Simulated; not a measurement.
Mean bond length (Å) of eight silicon and germanium compounds: PBE-D3(BJ) beside PBE0-D3(BJ), computed with an electronic-structure code for isolated molecules in the bases named; differences from unrounded values. The eight are the first of their class met in an unordered collection, after screening for sound electronic states; none was chosen by its value. Each level has its own optimised geometry.

| molecule | basis | PBE0-D3(BJ) |
|---|---|---|
| C2H8GeSe, SMILES CC[Se][GeH3] | def2-SVP | 1.450 |
| C₃H₇FOSi, SMILES C/C(=C\F)[SiH2]O | def2-SVP | 1.338 |
| Si(H)(F)(Br)(vinyl) (C2H4BrFSi), SMILES F[SiH](C=C)Br | def2-SVP | 1.474 |
| C3H5FSi, SMILES FC=C=C[SiH3] | def2-SVP | 1.390 |
| CH5NO2Si2, SMILES [SiH3][Si@H](OC#N)O | def2-SVP | 1.509 |
| C2H10N2Si2, SMILES N[Si@@H]1C[SiH2]CN1 | def2-SVP | 1.409 |
| CH7ClOSi3, SMILES [SiH2]1[C@H](O)[SiH2][Si@@H]1Cl | def2-SVP | 1.663 |
| C3H5FOSi, SMILES C#C[Si@@H](CF)O | def2-SVP | 1.372 |

Task: Estimate the PBE-D3(BJ) values and say how PBE-D3(BJ) differs from PBE0-D3(BJ) over the set. (The exact figures need the calculation; the answer reports its results.)

Result: 
```tsv
molecule	PBE-D3(BJ)	difference
C2H8GeSe, SMILES CC[Se][GeH3]	1.462	0.012
C₃H₇FOSi, SMILES C/C(=C\F)[SiH2]O	1.349	0.011
Si(H)(F)(Br)(vinyl) (C2H4BrFSi), SMILES F[SiH](C=C)Br	1.486	0.011
C3H5FSi, SMILES FC=C=C[SiH3]	1.401	0.011
CH5NO2Si2, SMILES [SiH3][Si@H](OC#N)O	1.522	0.013
C2H10N2Si2, SMILES N[Si@@H]1C[SiH2]CN1	1.420	0.011
CH7ClOSi3, SMILES [SiH2]1[C@H](O)[SiH2][Si@@H]1Cl	1.675	0.012
C3H5FOSi, SMILES C#C[Si@@H](CF)O	1.383	0.011
```
PBE-D3(BJ) lies below PBE0-D3(BJ) in 0 and above it in 8 of the eight; the mean signed difference is 0.011 and the largest 0.013 Å.
